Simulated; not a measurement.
A nudged elastic band was laid between two geometries of BrCl$_{2}$HOSi (6 atoms, charge 0, multiplicity 1).

Theory: RKS PBE-D4/def2-SVP.

* movable images: 5
* climbing image: yes
* spring: 5.0 eV/Å²
* optimiser: quadratic models (default)
* start path: through a guess of the saddle point
* force threshold: 0.05 eV/Å
* iteration limit: 60
* end points: relaxed

Initial state:

```xyz
6
Properties=species:S:1:pos:R:3
Si -0.127 0.198 0.196
Br -1.205 1.161 -1.494
O 0.352 -1.338 -0.191
H 0.864 -1.426 -1.017
Cl 1.481 1.393 0.689
Cl -1.365 0.013 1.817
```

Final state:

```xyz
6
Properties=species:S:1:pos:R:3
Si -0.007 0.264 0.156
Br -1.161 1.178 -1.511
O 0.799 -1.091 -0.345
H 0.263 -1.756 -0.815
Cl 1.427 1.563 0.826
Cl -1.322 -0.158 1.689
```

Problem. What changes between the two ends?

Solution. No bond is made or broken.  The two ends are copies of one structure, up to a mirror image or an exchange of like atoms.

Problem. What energy profile does the band end with?

Solution. The forces met the threshold. The highest image is number 3 of 0 to 6, 1.1 kJ/mol above the ends, which have the same energy within 2 meV. A vibrational analysis at the climbing image gives one clearly imaginary mode, 134i cm⁻¹: a first-order saddle point.

| image | path coordinate (Å) | energy (kJ/mol) |
| --- | --- | --- |
| 0 | 0.00 | 0.0 |
| 1 | 0.19 | 0.3 |
| 2 | 0.39 | 0.8 |
| 3 | 0.58 | 1.1 |
| 4 | 0.77 | 0.8 |
| 5 | 0.96 | 0.3 |
| 6 | 1.15 | 0.0 |

Problem. What is the geometry of the highest image?

Solution. 
```xyz
6
Properties=species:S:1:pos:R:3
Si -0.044 0.219 0.218
Br -1.078 1.106 -1.542
O 0.589 -1.257 -0.181
H 0.440 -1.538 -1.102
Cl 1.465 1.469 0.836
Cl -1.372 0.002 1.771
```

Problem. What are the harmonic wavenumbers there?

Solution. 134i, 138, 141, 207, 220, 265, 385, 542, 612, 780, 922, 3759 cm⁻¹.

The band took 10 iterations and roughly 5 core-minutes.

Run time: 2.6 min on 2 threads of Arm Neoverse N1, with other jobs on the host, peak memory 0.17 GiB.
